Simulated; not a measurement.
All-electron atom: Rb2+ in [Ar] 3d10 4s2 4p5.

Method: scalar-relativistic Kohn-Sham, PBEsol, spin-polarised, spherical densities, point nucleus; open shells are filled with parallel spins first (spin-orbit coupling, left out, can overturn this in heavy ions); computed with a radial shooting solver on a logarithmic mesh with Libxc functionals.

Energy parts (Ry):
total: -5956.37659
kinetic: 6099.91395
electron-nucleus: -14309.28346
Hartree: 2449.47081
exchange-correlation: -196.47788

Orbitals (lengths in bohr, moments of r in powers of bohr; r(90%) holds 90 % of the orbital's charge):
| orbital | occ. | eigenvalue (Ry) | <1/r> | r(90%) |
|---|---|---|---|---|
| 1s up | 1 | -1105.672 | 37.86 | 0.0721 |
| 1s down | 1 | -1105.664 | 37.86 | 0.0721 |
| 2s up | 1 | -148.9851 | 8.428 | 0.275 |
| 2s down | 1 | -148.9807 | 8.428 | 0.275 |
| 2p up | 3 | -132.2762 | 8.237 | 0.253 |
| 2p down | 3 | -132.2692 | 8.237 | 0.253 |
| 3s up | 1 | -23.33947 | 2.807 | 0.759 |
| 3s down | 1 | -23.33063 | 2.807 | 0.759 |
| 3p up | 3 | -17.98148 | 2.654 | 0.790 |
| 3p down | 3 | -17.97148 | 2.654 | 0.789 |
| 3d up | 5 | -9.11227 | 2.391 | 0.856 |
| 3d down | 5 | -9.10037 | 2.392 | 0.854 |
| 4s up | 1 | -3.73538 | 0.9412 | 2.08 |
| 4s down | 1 | -3.66335 | 0.9418 | 2.09 |
| 4p up | 3 | -2.51239 | 0.8089 | 2.43 |
| 4p down | 2 | -2.44207 | 0.8066 | 2.45 |

The highest occupied level is 4p down at -33.226 eV. Spin moment in Bohr magnetons: 1. Summed over all electrons, <r^2> = 26.04 bohr^2, which gives a Langevin (diamagnetic) susceptibility term of -20.6 x 10^-6 cm^3/mol. The density falls to 0.001 e/bohr^3 at r = 3.40 bohr.

Time and hardware: the run behind this took 0.23 s of wall time on one thread (processor not recorded).
